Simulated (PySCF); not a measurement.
Calculated NMR parameters of C#CCP(CC#C)C(C)C

- Formula: C9H13P
- SMILES: C#CCP(CC#C)C(C)C
- Point group of the computed structure: C1
- Carbon signals: 5
- Proton signals: 4

Atom-mapped SMILES (the numbers label the heavy atoms): `[CH:1]#[C:2][CH2:3][P:4]([CH2:5][C:6]#[CH:7])[CH:8]([CH3:9])[CH3:10]`. Each H is labelled by its parent atom.

One conformer, non-relativistic, isolated molecule, equivalent nuclei averaged. NMR shieldings at PBE0/pcSseg-1/GIAO; structure optimised with GFN2-xTB; PySCF.

Chemical shifts δ = σref − σ; TMS for 1H (σ = 31.72 ppm), 13C (σ = 186.93 ppm); 31P (σ = 318.38 ppm) against H3PO4, all at this level.

| carbon | δC, type | δH (multiplicity) | HMBC from (2–3 bonds) | span of the C tensor (ppm) |
| --- | --- | --- | --- | --- |
| C1/C7 | 77.0, CH | 1.52 (t) | H(C3)/H(C5) | 218 |
| C2/C6 | 84.2, C | – | H(C3)/H(C5), H(C1)/H(C7) | 289 |
| C3/C5 | 15.8, CH2 | 2.71 (m) | H(C3)/H(C5), H(C8), H(C1)/H(C7) | 32 |
| C8 | 32.1, CH | 1.93 (m) | H(C3)/H(C5), H(C9)/H(C10) | 24 |
| C9/C10 | 20.5, CH3 | 1.06 (m) | H(C8), H(C9)/H(C10) | 35 |

Other nuclei:
```csv
atoms,nucleus,environment,δ (ppm),σ (ppm)
P4,31P,phosphorus bonded to 3 C,-31.5,349.8
```

δC 84.2: alkyne carbon; the triple bond shields along its axis, which puts it between sp3 and sp2 carbons. δC 77.0: terminal alkyne carbon; sp carbons lie upfield of alkene carbons because the cylindrical π system leaves one tensor component strongly shielded. δC 32.1: sp3 CH bonded to P. δC 20.5: methyl carbon; aliphatic region, no heteroatom directly attached. δH 1.52: hydrogen on a terminal alkyne carbon; it lies on the axis of the triple bond, in its shielding cone.

Splittings by 31P in the carbon and heteronuclear signals aren't shown, as no couplings were computed. Shifts are as computed. Against solution values, carbons near 30 ppm lie about +3 ppm off and those near 130 ppm about +5 ppm. Of 1211 compounds with measured shifts, 218 miss one by over three times the rms of a fit or turn the order of signals round; such compounds aren't used in these exercises. Experimental scales use liquid or dissolved standards, which lie at an offset from isolated H3PO4. No couplings were computed; multiplicities are counted from neighbouring protons, with m where these are inequivalent, close in shift, in a saturated or five-membered ring or joined by F or P, and br s for small geminal =CH2 splittings.

Run time: the PBE0/pcSseg-1 NMR shielding run behind this (23 atoms in its input) took 3.5 min (wall time) on one thread (processor not recorded).
